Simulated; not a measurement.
C2H4N (SMILES C1C[N-]1), charge -1, singlet, at a GFN2-xTB geometry (a gas-phase anion, which may not be bound at this level); LC-WPBE/6-31G*.

The input:
Input:
```yaml
crystal:
  periodic: [false, false, false]
  atoms:
    - {symbol: C, position_ang: [0.00053708, -0.29763305, 0.73739135]}
    - {symbol: N, position_ang: [0.02207973, 0.89812000, -0.00210434]}
    - {symbol: C, position_ang: [-0.01524667, -0.30069722, -0.73598944]}
    - {symbol: H, position_ang: [-0.91663414, -0.64909318, 1.27941084]}
    - {symbol: H, position_ang: [-0.94380325, -0.65436763, -1.25676992]}
    - {symbol: H, position_ang: [0.91065294, -0.69406156, 1.25992935]}
    - {symbol: H, position_ang: [0.88348383, -0.69933602, -1.27625141]}
basis:
  gaussian:
    orbitals: 6-31G*
hamiltonian:
  xc: lc_wpbe
total_charge: -1
```

### Question
What does the program print? Leave out banner, timings and long lists.

### Answer

```
Functional definition: LC-wPBE
686 factors; their error is unknown
210 factors; integrals over basis functions are off by at most 1.1e-5 eV
mean field evaluation 1: about -3622.4471 eV, gradient 2.6e1 eV
mean field evaluation 2: about -3622.8613 eV, gradient 2.4e1 eV
mean field evaluation 4: about -3623.9929 eV, gradient 5.5e-1 eV
mean field evaluation 8: about -3623.9431 eV, gradient 4.0e-1 eV
mean field evaluation 16: about -3623.9435 eV, gradient 7.8e-5 eV
mean field -3623.94345812 eV, -133.1774656886 hartree, gradient 7.8e-5 eV, S^2 0.000000; 0 other end points of the search recorded, 0 dependent functions left out
reference -3623.94345812 eV, -133.1774656888 hartree; 12, 12 occupied and 41, 41 virtual orbitals, 686 factors
Total energy: -3623.94345812 eV, -133.1774656888 hartree
```
